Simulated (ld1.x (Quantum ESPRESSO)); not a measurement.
Building the TM potential for gold (Au) (PBEsol, non-relativistic).

ld1.x (Quantum ESPRESSO) 7.5 input, shortened:

```
&input
   title='Au', zed=79., rel=0, dft='PBESOL', iswitch=3,
   config='[Xe] 4f14 5d9 6s2 6p0'
 /
 &inputp
   pseudotype=2, tm=.true., lloc=0,
   nlcc=.true., new_core_ps=.true., rcore=0.95
 /
3
5P  2  1   6.00   0.00  1.90  1.90  0.0
5D  3  2   9.00   0.00  1.50  1.50  0.0
6S  1  0   2.00   0.00  2.50  2.50  0.0
 &test
   configts(1)='5p6 5d9 6s2 6p0'
 /
```

All-electron outer shells of the reference configuration (PBEsol, non-relativistic, ld1.x):

| shell | level (eV) | outermost node (bohr) | outermost maximum (bohr) |
| --- | --- | --- | --- |
| 4f | -98.52 | – | 0.37 |
| 5s | -88.30 | 0.53 | 0.93 |
| 5p | -57.93 | 0.54 | 0.99 |
| 5d | -11.07 | 0.56 | 1.20 |
| 6s | -5.27 | 1.23 | 2.57 |
| 6p | -1.32 | 1.37 | 3.47 |

Question: Estimate the cutoffs (Ry, on a coarse ladder) from which the occupation-weighted sum of valence levels, in a spherical-Bessel basis at the reference potential, stays within 10 and 1 mRy of its value at 400 Ry.

Answer: 45 Ry and 80 Ry.

Question: Does the potential have ghost states?

Answer: No extra level below or beside the all-electron valence levels (p, d, s, f tested).

Question: Tests: 5p6 5d10 6s1 6p0; 5p6 5d10 6s0 6p0; 5p6 5d9 6s0 6p0; 5p6 5d9 6s1 6p1; 5p6 5d9 6s1 6p0; 5p6 5d7 6s0 6p0; 5p6 5d10 6s0 6p1. Which has the largest error in its energy relative to the reference configuration, and how large is it?

Answer: 5p6 5d9 6s1 6p1, with -674 meV (all-electron minus pseudo) on +4.06 eV.

Cost: the run behind this needed 1.4 s on one thread (processor not recorded).
